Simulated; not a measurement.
# Nudged elastic band run: C$_{2}$H$_{9}$BClN

The input (input.yaml):

```yaml
crystal:
  periodic: [false, false, false]
  atoms:
    - { symbol: B, position_ang: [0.00462, -0.3496, 0.374386] }
    - { symbol: C, position_ang: [0.042923, 0.450607, 1.756643] }
    - { symbol: H, position_ang: [-0.839915, 0.287862, 2.385638] }
    - { symbol: H, position_ang: [0.929205, 0.208722, 2.358709] }
    - { symbol: H, position_ang: [0.087797, 1.526267, 1.565381] }
    - { symbol: C, position_ang: [1.271157, -0.199342, -0.587793] }
    - { symbol: H, position_ang: [1.210147, -0.808207, -1.497329] }
    - { symbol: H, position_ang: [1.366661, 0.837738, -0.920756] }
    - { symbol: H, position_ang: [2.214631, -0.448639, -0.083701] }
    - { symbol: Cl, position_ang: [-1.62396, -0.04022, -0.564382] }
    - { symbol: "N", position_ang: [-0.158208, -1.944482, 0.730549] }
    - { symbol: H, position_ang: [-0.271981, -2.484116, -0.125128] }
    - { symbol: H, position_ang: [0.647946, -2.306877, 1.236301] }
    - { symbol: H, position_ang: [-0.989923, -2.095211, 1.29788] }
basis:
  gaussian: { orbitals: def2-mTZVP }
hamiltonian:
  xc: pbe0
neb:
  order_check: false
  images: 5
  f_tol: 0.03
  max_iterations: 60
  spring: 0.5
  final_atoms:
    - { symbol: B, position_ang: [0.02876583, -1.05419429, -0.82422921] }
    - { symbol: C, position_ang: [-0.15859251, 0.5442877, 2.88435121] }
    - { symbol: H, position_ang: [-0.61149925, 0.6149937, 3.87330983] }
    - { symbol: H, position_ang: [0.89859084, 0.80328419, 2.95034505] }
    - { symbol: H, position_ang: [-0.66149136, 1.23269243, 2.20563181] }
    - { symbol: C, position_ang: [1.42526412, -0.35430279, -0.88820788] }
    - { symbol: H, position_ang: [2.24143461, -0.98476983, -0.52547515] }
    - { symbol: H, position_ang: [1.66345819, -0.05230004, -1.91252197] }
    - { symbol: H, position_ang: [1.42361187, 0.56524359, -0.29493276] }
    - { symbol: Cl, position_ang: [-1.42220928, -0.16513443, -1.40002514] }
    - { symbol: "N", position_ang: [-0.17438635, -2.34080429, -0.34110694] }
    - { symbol: H, position_ang: [-1.07888909, -2.78450606, -0.30633427] }
    - { symbol: H, position_ang: [0.57947876, -2.9168708, -0.00107632] }
    - { symbol: H, position_ang: [-0.26243639, -0.47311709, 2.50666974] }
  initial_path:
    images:
      - { positions_ang: [[0.00462, -0.3496, 0.374386], [0.042923, 0.450607, 1.756643], [-0.839915, 0.287862, 2.385638], [0.929205, 0.208722, 2.358709], [0.087797, 1.526267, 1.565381], [1.271157, -0.199342, -0.587793], [1.210147, -0.808207, -1.497329], [1.366661, 0.837738, -0.920756], [2.214631, -0.448639, -0.083701], [-1.62396, -0.04022, -0.564382], [-0.158208, -1.944482, 0.730549], [-0.271981, -2.484116, -0.125128], [0.647946, -2.306877, 1.236301], [-0.989923, -2.095211, 1.29788]] }
      - { positions_ang: [[-0.0003755, -0.2438004, 0.24180999], [0.03164965, 0.32311189, 1.81242141], [-0.88791747, 0.11521631, 2.36385169], [0.88171594, -0.06633159, 2.3466329], [0.13706169, 1.38686564, 1.78996984], [1.30314491, -0.15343016, -0.67076208], [1.374903, -0.909586, -1.3170108], [1.31654023, 0.68991192, -1.22631161], [2.1889917, -0.12818065, -0.14959384], [-1.62607544, -0.05805016, -0.68800689], [-0.18072273, -1.87679959, 0.70402304], [-0.39498225, -2.49044187, -0.06946352], [0.45393333, -2.19094263, 1.37304207], [-0.70676707, -1.76304072, 1.41579581]] }
      - { positions_ang: [[-0.005371, -0.1380008, 0.10923398], [0.0203763, 0.19561679, 1.86819983], [-0.93591995, -0.05742939, 2.34206538], [0.83422688, -0.34138519, 2.33455681], [0.18632638, 1.24746429, 2.01455867], [1.33513283, -0.10751832, -0.75373116], [1.53965901, -1.01096499, -1.1366926], [1.26641947, 0.54208584, -1.53186722], [2.16335239, 0.19227771, -0.21548668], [-1.62819087, -0.07588031, -0.81163178], [-0.20323745, -1.80911719, 0.67749707], [-0.5179835, -2.49676775, -0.01379905], [0.25992066, -2.07500825, 1.50978313], [-0.42361114, -1.43087044, 1.53371162]] }
      - { positions_ang: [[-0.01036651, -0.03220119, -0.02334204], [0.00910296, 0.06812168, 1.92397824], [-0.98392242, -0.23007508, 2.32027906], [0.78673782, -0.61643878, 2.32248071], [0.23559106, 1.10806293, 2.23914751], [1.36712074, -0.06160648, -0.83670024], [1.70441501, -1.11234399, -0.9563744], [1.2162987, 0.39425975, -1.83742282], [2.13771309, 0.51273606, -0.28137952], [-1.63030631, -0.09371047, -0.93525667], [-0.22575218, -1.74143478, 0.65097111], [-0.64098475, -2.50309362, 0.04186543], [0.06590799, -1.95907388, 1.6465242], [-0.14045521, -1.09870016, 1.65162743]] }
      - { positions_ang: [[0.00267761, -0.37286556, -0.29030443], [-0.04679553, 0.22684369, 2.24410256], [-0.85978137, 0.05161452, 2.83795598], [0.82402216, -0.14319779, 2.53176882], [-0.06343641, 1.1496061, 2.22797561], [1.38650187, -0.15917192, -0.85386945], [1.88342155, -1.06981927, -0.81274132], [1.36535186, 0.24540649, -1.86245587], [1.89967935, 0.53023857, -0.28589727], [-1.56094063, -0.11751846, -1.09017949], [-0.20863024, -1.94122462, 0.32027843], [-0.78695287, -2.59689777, -0.07420114], [0.23709825, -2.27833952, 1.09732403], [-0.1811156, -0.89017247, 1.93664153]] }
      - { positions_ang: [[0.01572172, -0.71352993, -0.55726682], [-0.10269402, 0.38556569, 2.56422689], [-0.73564031, 0.33330411, 3.3556329], [0.8613065, 0.3300432, 2.74105694], [-0.36246389, 1.19114927, 2.21680371], [1.40588299, -0.25673736, -0.87103867], [2.06242808, -1.02729455, -0.66910823], [1.51440503, 0.09655323, -1.88748892], [1.66164561, 0.54774108, -0.29041501], [-1.49157495, -0.14132644, -1.24510232], [-0.19150829, -2.14101445, -0.01041425], [-0.93292098, -2.69070192, -0.1902677], [0.4082885, -2.59760516, 0.54812385], [-0.22177599, -0.68164478, 2.22165563]] }
      - { positions_ang: [[0.02876583, -1.05419429, -0.82422921], [-0.15859251, 0.5442877, 2.88435121], [-0.61149925, 0.6149937, 3.87330983], [0.89859084, 0.80328419, 2.95034505], [-0.66149136, 1.23269243, 2.20563181], [1.42526412, -0.35430279, -0.88820788], [2.24143461, -0.98476983, -0.52547515], [1.66345819, -0.05230004, -1.91252197], [1.42361187, 0.56524359, -0.29493276], [-1.42220928, -0.16513443, -1.40002514], [-0.17438635, -2.34080429, -0.34110694], [-1.07888909, -2.78450606, -0.30633427], [0.57947876, -2.9168708, -0.00107632], [-0.26243639, -0.47311709, 2.50666974]] }
```

Run as:

```bash
$ dft run input.yaml --threads 4 --pin off --max-ram 5120MiB --backend cpu --events-out ev --progress --plain --runs-dir out
```

Output, in part (warnings, iteration lines, the closing report on the highest movable image, with atoms numbered from 0):

```
NEB end point (image 0): max|allowed force component| = 8.325e-3 eV/Å (the criterion of neb.relax_end_points is 1.000e-2)
NEB end point (image 6): max|allowed force component| = 1.825e-2 eV/Å (the criterion of neb.relax_end_points is 1.000e-2)
NEB iter   1: max|band force component| = 1.011e1 eV/Å  barrier→ = 7.9678 eV  barrier← = 8.3324 eV  Δτ_max = 0.1984 Å  (184 SCF iters)
NEB iter   2: max|band force component| = 3.413e0 eV/Å  barrier→ = 5.3922 eV  barrier← = 5.7567 eV  Δτ_max = 0.2000 Å  (140 SCF iters)
NEB iter   3: max|band force component| = 1.962e0 eV/Å  barrier→ = 3.7875 eV  barrier← = 4.1521 eV  Δτ_max = 0.2000 Å  (137 SCF iters)
NEB iter   4: max|band force component| = 1.608e0 eV/Å  barrier→ = 2.9076 eV  barrier← = 3.2721 eV  Δτ_max = 0.1946 Å  (136 SCF iters)
NEB iter   5: max|band force component| = 9.029e-1 eV/Å  barrier→ = 2.3290 eV  barrier← = 2.6935 eV  Δτ_max = 0.1994 Å  (139 SCF iters)
NEB iter   6: max|band force component| = 8.659e-1 eV/Å  barrier→ = 2.2288 eV  barrier← = 2.5934 eV  Δτ_max = 0.1983 Å  (137 SCF iters)
NEB iter   7: max|band force component| = 5.555e-1 eV/Å  barrier→ = 2.3657 eV  barrier← = 2.7302 eV  Δτ_max = 0.1957 Å  (136 SCF iters)
NEB iter   8: max|band force component| = 6.325e-1 eV/Å  barrier→ = 2.6324 eV  barrier← = 2.9969 eV  Δτ_max = 0.1009 Å  (136 SCF iters)
NEB iter   9: max|band force component| = 1.518e0 eV/Å  barrier→ = 2.5303 eV  barrier← = 2.8948 eV  CI = image 3  Δτ_max = 0.1974 Å  (139 SCF iters)
NEB iter  10: max|band force component| = 1.720e0 eV/Å  barrier→ = 2.4504 eV  barrier← = 2.8150 eV  CI = image 3  Δτ_max = 0.2000 Å  (137 SCF iters)
NEB iter  11: max|band force component| = 1.082e0 eV/Å  barrier→ = 2.5511 eV  barrier← = 2.9157 eV  CI = image 3  Δτ_max = 0.2000 Å  (138 SCF iters)
NEB iter  12: max|band force component| = 8.154e-1 eV/Å  barrier→ = 2.3740 eV  barrier← = 2.7385 eV  CI = image 3  Δτ_max = 0.1991 Å  (138 SCF iters)
NEB iter  13: max|band force component| = 4.927e-1 eV/Å  barrier→ = 2.2572 eV  barrier← = 2.6217 eV  CI = image 3  Δτ_max = 0.1992 Å  (136 SCF iters)
NEB iter  14: max|band force component| = 3.749e-1 eV/Å  barrier→ = 2.2063 eV  barrier← = 2.5709 eV  CI = image 3  Δτ_max = 0.2000 Å  (135 SCF iters)
NEB iter  15: max|band force component| = 3.052e-1 eV/Å  barrier→ = 2.1708 eV  barrier← = 2.5353 eV  CI = image 3  Δτ_max = 0.1988 Å  (136 SCF iters)
NEB iter  16: max|band force component| = 2.802e-1 eV/Å  barrier→ = 2.1340 eV  barrier← = 2.4985 eV  CI = image 3  Δτ_max = 0.1985 Å  (137 SCF iters)
NEB iter  17: max|band force component| = 2.456e-1 eV/Å  barrier→ = 2.1032 eV  barrier← = 2.4678 eV  CI = image 3  Δτ_max = 0.1986 Å  (135 SCF iters)
NEB iter  18: max|band force component| = 2.232e-1 eV/Å  barrier→ = 2.0877 eV  barrier← = 2.4522 eV  CI = image 3  Δτ_max = 0.1832 Å  (136 SCF iters)
NEB iter  19: max|band force component| = 5.946e-1 eV/Å  barrier→ = 2.0802 eV  barrier← = 2.4448 eV  CI = image 3  Δτ_max = 0.0877 Å  (136 SCF iters)
NEB iter  20: max|band force component| = 1.920e-1 eV/Å  barrier→ = 2.0750 eV  barrier← = 2.4395 eV  CI = image 3  Δτ_max = 0.0913 Å  (131 SCF iters)
NEB iter  21: max|band force component| = 9.747e-2 eV/Å  barrier→ = 2.0730 eV  barrier← = 2.4375 eV  CI = image 3  Δτ_max = 0.1038 Å  (134 SCF iters)
NEB iter  22: max|band force component| = 9.262e-2 eV/Å  barrier→ = 2.0716 eV  barrier← = 2.4361 eV  CI = image 3  Δτ_max = 0.0442 Å  (132 SCF iters)
NEB iter  23: max|band force component| = 1.089e-1 eV/Å  barrier→ = 2.0708 eV  barrier← = 2.4354 eV  CI = image 3  Δτ_max = 0.0201 Å  (118 SCF iters)
NEB iter  24: max|band force component| = 3.625e-2 eV/Å  barrier→ = 2.0705 eV  barrier← = 2.4351 eV  CI = image 3  Δτ_max = 0.0221 Å  (112 SCF iters)
NEB iter  25: max|band force component| = 2.784e-2 eV/Å  barrier→ = 2.0703 eV  barrier← = 2.4349 eV  CI = image 3  Δτ_max = 0.0000 Å  (238 SCF iters)
Total energy: -16902.19255993 eV, -621.1441198600 hartree
Atom 0 at    -0.051718    -0.479706     0.186063 Å, force    -0.001947     0.005914     0.005528 eV/Å
Atom 1 at     0.085460     0.130355     1.933234 Å, force    -0.009756    -0.006169    -0.009395 eV/Å
Atom 2 at    -0.794270     0.126494     2.582158 Å, force     0.001082     0.001869    -0.001777 eV/Å
Atom 3 at     0.986308    -0.098809     2.509588 Å, force     0.000689    -0.000452     0.001869 eV/Å
Atom 4 at     0.194857     1.151432     1.570951 Å, force     0.004442    -0.000036     0.001652 eV/Å
Atom 5 at     1.319861    -0.166974    -0.533979 Å, force    -0.008718    -0.003033     0.006073 eV/Å
Atom 6 at     2.173523    -0.639190    -0.034679 Å, force     0.003255     0.001489    -0.001642 eV/Å
Atom 7 at     1.292024    -0.546990    -1.560771 Å, force     0.002487    -0.000329    -0.001999 eV/Å
Atom 8 at     1.528482     0.903394    -0.594651 Å, force     0.001611     0.001327    -0.002062 eV/Å
Atom 9 at    -1.559760     0.344466    -0.487486 Å, force     0.001893    -0.001182     0.001217 eV/Å
Atom 10 at    -0.305358    -1.992752     0.456291 Å, force    -0.002311    -0.000863    -0.002023 eV/Å
Atom 11 at    -1.253847    -2.320077     0.335905 Å, force    -0.000353    -0.001600    -0.001014 eV/Å
Atom 12 at     0.371892    -2.644706     0.084874 Å, force     0.000387    -0.001547    -0.000533 eV/Å
Atom 13 at    -0.096354    -1.132436     1.478899 Å, force     0.007240     0.004610     0.004108 eV/Å
Dipole moment:     0.293555    -0.471104     0.306328 e Å
```

The run converged. The profile has 2 maxima (images 1, 3) with wells between them (image 2): this band takes more than one step, which may be the mechanism or a detour left from its start path. Neighbouring images differ by up to 2.1 eV, so the band resolves the path poorly. Another band between the same ends (5 images) ends at a top of the same energy, where a vibrational analysis finds 1 clearly imaginary mode. The orbitals stay closed-shell, which can raise the energy where a bond breaks towards radicals; this wasn't checked here.

Final band (atoms are numbered from 1 in the order of the input):

```csv
image,path coordinate (Å),energy (eV),B1–C2 (Å),N11–H14 (Å),C2–H14 (Å)
0,0.00,0.00,1.60,1.02,2.79
1,1.74,0.10,1.60,1.02,2.79
2,3.47,0.02,1.60,1.02,2.65
3,5.21,2.07,1.86,1.35,1.35
4,6.48,-0.05,2.86,2.24,1.09
5,7.75,-0.34,3.57,2.85,1.09
6,9.03,-0.36,4.04,3.41,1.09
```

Time of the run: 4.5 min on 4 threads of Arm Neoverse V1, on a shared host, peak memory 0.29 GiB.
